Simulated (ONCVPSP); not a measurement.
## Cutoff test, Cf, ONCV

```json
{
  "Element": "Cf",
  "Generator": "ONCVPSP 4.0.1",
  "Type": "optimised norm-conserving Vanderbilt (ONCV)",
  "Functional": "LDA (Perdew-Wang 92)",
  "Relativity": "scalar-relativistic",
  "Frozen core": "[Xe] 4f14 5d10",
  "Valence charge": "20",
  "Reference configuration": "5f10 6s2 6p6 7s2",
  "Partial waves": "6s+7s: rc 2.00 bohr, ncon 4, nbas 8, qcut 6.5 1/bohr, 2 projectors; 6p: rc 1.80 bohr, ncon 4, nbas 8, qcut 5.2 1/bohr, 2 projectors, debl 2.1 Ha; d scattering state at 0.16 Ha: rc 2.15 bohr, ncon 4, nbas 9, qcut 4.6 1/bohr, 3 projectors, debl 2.3 Ha; 5f: rc 1.20 bohr, ncon 4, nbas 9, qcut 12.1 1/bohr, 2 projectors, debl 0.3 Ha",
  "Local potential": "polynomial inside 1.20 bohr (lpopt 5, dvloc0 2 Ha)",
  "Core correction": "Teter function, fcfact 1.75, rcfact 1.7"
}
```

In the d channel the program set the typed energies aside and used 0.050, 2.350, 4.650 Ha.

Task: For each optimised wave give the share of its norm inside rc, the residual kinetic energy above qcut (Ha) and the cutoffs (Ha) for errors of 10, 1, 0.1 and 0.01 mHa per electron.

Result:

| wave | norm inside rc | residual KE | 10 mHa | 1 mHa | 0.1 mHa | 0.01 mHa |
| --- | --- | --- | --- | --- | --- | --- |
| 6s | 0.939 | 1.5e-06 | 11.5 | 14.9 | 17.3 | 19.3 |
| 7s | 0.050 | 1.1e-06 | 8.8 | 13.3 | 16.4 | 18.9 |
| 6p | 0.649 | 1.3e-03 | 9.2 | 14.5 | 56.8 | 67.9 |
| p projector 2 | 0.070 | 1.1e-03 | 8.0 | 13.6 | 27.4 | 61.6 |
| d projector 1 | 0.383 | 4.4e-05 | 4.5 | 6.1 | 7.7 | 40.9 |
| d projector 2 | 0.129 | 2.0e-04 | 5.9 | 7.2 | 14.2 | 41.9 |
| d projector 3 | 0.127 | 4.7e-03 | 8.8 | 13.4 | 63.0 | 101.6 |
| 5f | 0.601 | 8.1e-05 | 54.7 | 64.0 | 72.4 | 221.1 |
| f projector 2 | 0.004 | 5.3e-07 | 21.7 | 39.8 | 53.2 | 63.1 |

The occupied waves need 64 Ha and 72 Ha for 1 and 0.1 mHa. Rows with under 1 % of the norm inside rc give no meaningful cutoff. Note: ghosts flagged at negative energy: s at -98.8 eV; GHOST(+) flagged for p at 93.2 eV, d at 235.3 eV. A true bound ghost makes a file unfit for plane-wave use.

The ONCVPSP run behind this took 7.4 s (wall time) on one thread (processor not recorded).
